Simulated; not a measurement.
All-electron atom: Os3+ in [Xe] 4f14 5d5. Method: Dirac Kohn-Sham, revPBE, spin-unpolarised, spherical densities, point nucleus; open shells fill j = l - 1/2 first; computed with a radial shooting solver on a logarithmic mesh with Libxc functionals.

Unscreened Slater integrals over Kohn-Sham orbitals (hartree). Large and small components are both included.

| integral | value |
|---|---|
| F0(5d5/2,5d5/2) | 0.55403 |
| F2(5d5/2,5d5/2) | 0.28959 |
| F4(5d5/2,5d5/2) | 0.19197 |
| F0(5d5/2,5d3/2) | 0.56174 |
| F2(5d5/2,5d3/2) | 0.29341 |
| G2(5d5/2,5d3/2) | 0.29311 |
| G4(5d5/2,5d3/2) | 0.19435 |
| F0(5d5/2,5p3/2) | 0.63006 |
| F2(5d5/2,5p3/2) | 0.31276 |
| G1(5d5/2,5p3/2) | 0.37665 |
| G3(5d5/2,5p3/2) | 0.23305 |
| F0(5d5/2,4f7/2) | 0.71442 |
| F2(5d5/2,4f7/2) | 0.16589 |
| F4(5d5/2,4f7/2) | 0.077458 |
| G1(5d5/2,4f7/2) | 0.058236 |
| G3(5d5/2,4f7/2) | 0.052998 |
| G5(5d5/2,4f7/2) | 0.041896 |
| F0(5d3/2,5d3/2) | 0.56983 |
| F2(5d3/2,5d3/2) | 0.29782 |
| F0(5d3/2,5p3/2) | 0.64213 |
| F2(5d3/2,5p3/2) | 0.32287 |
| G1(5d3/2,5p3/2) | 0.39487 |
| G3(5d3/2,5p3/2) | 0.24429 |
| F0(5d3/2,4f7/2) | 0.73290 |
| F2(5d3/2,4f7/2) | 0.17535 |
| G3(5d3/2,4f7/2) | 0.057291 |
| G5(5d3/2,4f7/2) | 0.045141 |
| F0(5p3/2,5p3/2) | 0.75610 |
| F2(5p3/2,5p3/2) | 0.40817 |
| F0(5p3/2,4f7/2) | 0.93032 |
| F2(5p3/2,4f7/2) | 0.28844 |
| G2(5p3/2,4f7/2) | 0.11621 |
| G4(5p3/2,4f7/2) | 0.096301 |
| F0(4f7/2,4f7/2) | 1.6402 |
| F2(4f7/2,4f7/2) | 0.80244 |
| F4(4f7/2,4f7/2) | 0.50829 |
| F6(4f7/2,4f7/2) | 0.36709 |

The run behind this took 0.26 s (wall time) on one thread of Arm Neoverse N1. The host was shared with other jobs.
